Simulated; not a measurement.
Reaction (ligand exchange at the Al–C bond): `C[CH2][Al]([CH3])[OH]` + NH₃ → `[CH3][Al]([NH2])[OH]` + ethane

Isolated molecules relaxed with PBE0-D4/def2-TZVP; ΔE leaves out vibrations. CCSD(T)/CBS is the MP2 limit (def2-TZVPP, def2-QZVPP) plus CCSD(T) − MP2 in def2-TZVPP, frozen cores. This one scheme is used for every species. DFT in def2-TZVPP. Each species was taken in one conformer, which may not be the lowest.

`C[CH2][Al]([CH3])[OH]`:

Cartesian coordinates in Å:
```
C -0.985 1.658 0.302
C -1.312 0.177 0.106
Al 0.238 -1.000 -0.151
C 2.080 -0.372 -0.201
O 0.010 -2.678 -0.350
H -0.353 1.820 1.181
H -0.441 2.069 -0.553
H -1.883 2.268 0.436
H -1.983 0.051 -0.754
H -1.890 -0.198 0.961
H 2.236 0.337 -1.021
H 2.786 -1.195 -0.332
H 2.347 0.159 0.719
H -0.849 -3.095 -0.343
```

NH₃:

Cartesian coordinates in Å:
```
N 0.090 0.172 0.205
H 0.813 -0.007 -0.482
H -0.202 -0.727 0.569
H -0.701 0.562 -0.292
```

`[CH3][Al]([NH2])[OH]`:

Z-matrix (Å, degrees):
```
C
Al 1 1.941
H 1 1.094 2 111.0
H 1 1.094 2 110.9 3 -118.4
H 1 1.093 2 112.4 3 120.9
N 2 1.771 1 121.8 3 -125.2
O 2 1.701 1 118.1 3 54.9
H 6 1.007 2 123.8 1 0.2
H 6 1.006 2 126.3 1 -179.7
H 7 0.955 2 124.7 1 179.5
```

`CC`:

Cartesian coordinates in Å:
```
C 0.096 0.147 0.739
C -0.096 -0.147 -0.739
H -0.478 1.023 1.049
H -0.227 -0.694 1.358
H 1.145 0.342 0.973
H 0.478 -1.023 -1.049
H 0.227 0.694 -1.358
H -1.145 -0.342 -0.973
```

Task: Is it downhill or uphill in electronic energy at CCSD(T)/CBS, and by how much? (Best estimate.)

Result: Computed: Downhill: ΔE = -106.7 kJ/mol.

Task: What do these levels give: revPBE-D4, r2SCAN-D4, CAM-B3LYP-D4, ωB97M-V, revPBE, BLYP, r2SCANh, r2SCAN0, RPA@PBE/def2-TZVPP, HF/def2-QZVPP, HF/CBS(def2), CCSD/CBS(def2)? (Estimate.)

Result: the program gave: revPBE-D4 -97.6, r2SCAN-D4 -107.6, CAM-B3LYP-D4 -111.4, ωB97M-V -105.0, revPBE -100.6, BLYP -110.0, r2SCANh -109.2, r2SCAN0 -109.9, RPA@PBE/def2-TZVPP -104.1, HF/def2-QZVPP -122.7, HF/CBS(def2) -122.8, CCSD/CBS(def2) -109.2 kJ/mol.

Task: What do rigid-rotor, harmonic-oscillator terms from PBE0-D4/def2-TZVP frequencies (298.15 K, 1 bar) make of the CCSD(T)/CBS value? (Estimate.)

Result: Computed: ΔZPE = +3.7 kJ/mol, ΔH = -105.6 kJ/mol, ΔS = -9 J/(mol·K), ΔG = -102.9 kJ/mol. Modes under 50 cm⁻¹ make the entropy rough.

Largest T1 diagnostic among the species: 0.011.

From PBE to PBE0 (25 % exact exchange), in def2-TZVPP and without D4, ΔE moves by −3.4 kJ/mol. In def2-TZVPP, CCSD(T) changes the Hartree–Fock value by +15.3 kJ/mol (the triples alone add +2.5 kJ/mol) and MP2 changes it by +13.6 kJ/mol. The D4 term adds +4.0 kJ/mol with B3LYP and +2.6 kJ/mol with PBE0; it sums over pairs of atoms, weighted by their polarisabilities, and B3LYP, whose exchange is more repulsive, gets the larger term.

B3LYP here is the variant with VWN-RPA as its local correlation; programs differ in this.

Wall times of runs on species here (4 to 14 atoms): revPBE-D4/def2-TZVPP single point (4 runs), 0.56 to 2 s each on 2 to 4 threads; PBE0-D4/def2-TZVPP single point (4 runs), 0.46 to 2.9 s each on 2 to 4 threads; B3LYP-D4/def2-TZVPP single point (4 runs), 0.83 to 4.2 s each on 2 to 4 threads; wB97M-V/def2-TZVPP single point (4 runs), 1.9 to 11 s each on 2 to 4 threads; CCSD(T)/def2-TZVPP single point (4 runs), 1.6 s to 2.1 min each on 2 to 4 threads; CCSD(T)/def2-QZVPP single point (2 runs), 10 s to 4.8 min each on 2 threads. The processor was AMD EPYC 7R13 (where recorded). Some hosts were shared, and the program was a development build.
